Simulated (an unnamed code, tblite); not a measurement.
Forces on MgMe(vinyl) (C₃H₆Mg) at its PBE-D4/def2-SVP geometry. The state is a singlet with charge 0.

The xTB rows come from tblite.

GFN1-xTB (tblite), largest force 1.59 eV/Å:

```xyz
10
positions Å, forces eV/Å
Mg   -0.383   -0.354   -0.201   -0.046   -0.027    0.014
C    -2.152   -1.320    0.404   -0.594   -0.318    0.219
H    -2.911   -0.602    0.783    0.434   -0.336   -0.213
H    -1.971   -2.055    1.218   -0.037    0.399   -0.432
H    -2.624   -1.878   -0.434    0.300    0.317    0.404
C     1.382    0.619   -0.788    1.137    1.003    0.483
C     2.071    1.451    0.028   -0.590   -0.596   -0.430
H     1.831    0.494   -1.797   -0.253    0.017    0.452
H     1.751    1.679    1.064    0.171   -0.143   -0.598
H     3.005    1.967   -0.277   -0.521   -0.316    0.102
```

GFN2-xTB (tblite), largest force 1.57 eV/Å:

```
Mg 0.041 0.051 0.054
C -0.633 -0.350 0.207
H 0.376 -0.381 -0.197
H -0.107 0.370 -0.421
H 0.230 0.288 0.458
C 1.088 0.992 0.535
C -0.542 -0.611 -0.540
H -0.093 0.114 0.419
H 0.120 -0.187 -0.619
H -0.480 -0.287 0.104
```

PBE0-D4/def2-TZVP (unnamed code), largest force 0.67 eV/Å:

```
Mg 0.003 0.005 0.007
C -0.287 -0.156 0.105
H 0.352 -0.339 -0.185
H -0.083 0.342 -0.387
H 0.216 0.263 0.400
C 0.475 0.423 0.207
C -0.145 -0.209 -0.250
H -0.177 0.095 0.511
H 0.151 -0.142 -0.563
H -0.505 -0.282 0.154
```

Wall-clock times with 10 atoms in the input: PBE0-D4/def2-TZVP single point in the unnamed code, 1.9 s on 4 threads, on Arm Neoverse V1. The hosts were shared, so the times are rough. The unnamed code was a development build.
